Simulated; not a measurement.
Basis sets compared for C2H9B7 (relaxed from a model of closo-1,7-C2B7, whose bonding it doesn't keep). Total charge 0; singlet. Geometry r2SCAN-D4/def2-SVP. The program on 4 threads of Intel Xeon Platinum 8375C on a shared host; times are rough, and most runs start from earlier orbitals.

Cartesian coordinates in Å:
```
B 1.3059 -0.6220 0.0608
B -0.7353 0.8410 0.9392
B -0.7976 1.2172 -0.7194
B -0.1668 -1.0764 0.9722
B 0.0000 -1.4767 -0.6734
B 0.2874 0.0614 -1.3889
B 0.7561 1.2342 0.0293
C 0.6800 0.2235 1.3062
C -1.1336 -0.3447 -0.5517
H 2.4380 -1.0111 0.0982
H -1.4960 1.2939 1.7445
H 1.1790 0.3878 2.2591
H -1.4684 2.0330 -1.2790
H -0.5659 -1.8448 1.7984
H -0.1145 -2.5428 -1.2015
H 0.4739 0.0965 -2.5714
H 1.4934 2.1780 0.0442
H -2.1356 -0.6478 -0.8669
```

Another isomer (singlet) lies 0.73 eV lower at PBE0-D4/def2-TZVP; other spin states weren't run for this one.

Binding counts from free atoms (B doublet, C triplet, H doublet) in the same basis, without a counterpoise term.

```csv
level,functions,energy (Eh),HOMO (eV),LUMO (eV),binding per atom (eV),wall time
PBE-D4/def2-SVP,171,-255.0864,-6.85,-2.71,4.57,2.6 s
PBE0-D4/def2-SVP,171,-255.1554,-7.93,-1.86,4.54,4.4 s
```

Question: Estimate the rows for PBE-D4/def2-TZVP (with forces), PBE0-D4/def2-TZVP.

Answer: 
```
                         level  functions  energy (Eh)  HOMO (eV)  LUMO (eV)  binding per atom (eV)  wall time
PBE-D4/def2-TZVP (with forces)        333    -255.3429      -6.87      -2.75                   4.51        9 s
             PBE0-D4/def2-TZVP        333    -255.4061      -7.90      -1.88                   4.47       11 s
```
